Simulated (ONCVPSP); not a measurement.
**Pseudopotential generation for vanadium (V): ONCV, Wu-Cohen, scalar-relativistic.**

- Element: vanadium
- Generator: ONCVPSP 4.0.1
- Type: optimised norm-conserving Vanderbilt (ONCV)
- Functional: Wu-Cohen
- Relativity: scalar-relativistic
- Frozen core: [Ne] 3s2
- Valence charge: 11
- Reference configuration: 3p6 3d4 4s1
- Partial waves: 4s: rc 2.05 bohr, ncon 5, nbas 9, qcut 3.2 1/bohr, 2 projectors, debl 0.5 Ha; 3p: rc 1.20 bohr, ncon 4, nbas 7, qcut 10 1/bohr, 2 projectors, debl 2.1 Ha; 3d: rc 1.35 bohr, ncon 4, nbas 7, qcut 12.3 1/bohr, 2 projectors, debl 1.4 Ha
- Local potential: polynomial inside 0.95 bohr (lpopt 5, dvloc0 4 Ha)
- Core correction: polynomial model core, fcfact 0.65

All-electron outer shells of the reference configuration (Wu-Cohen, scalar-relativistic, ld1.x):

```json
{"shell": "3s", "level (eV)": "-66.38", "outermost node (bohr)": "0.38", "outermost maximum (bohr)": "0.82"}
{"shell": "3p", "level (eV)": "-40.45", "outermost node (bohr)": "0.35", "outermost maximum (bohr)": "0.85"}
{"shell": "4s", "level (eV)": "-3.88", "outermost node (bohr)": "1.18", "outermost maximum (bohr)": "2.90"}
{"shell": "3d", "level (eV)": "-2.44", "outermost node (bohr)": "–", "outermost maximum (bohr)": "0.92"}
```

Question: Is a potential produced?

Answer: No. ONCVPSP 4.0.1 stopped with "optimize: ERROR ps0norm > uunorm, code will stop": the continuity conditions at rc already need more norm inside rc than the all-electron wave has, so norm conservation cannot be met. It happened in the s channel.

The ONCVPSP run behind this lasted 0.41 s of wall time on one thread (processor not recorded).
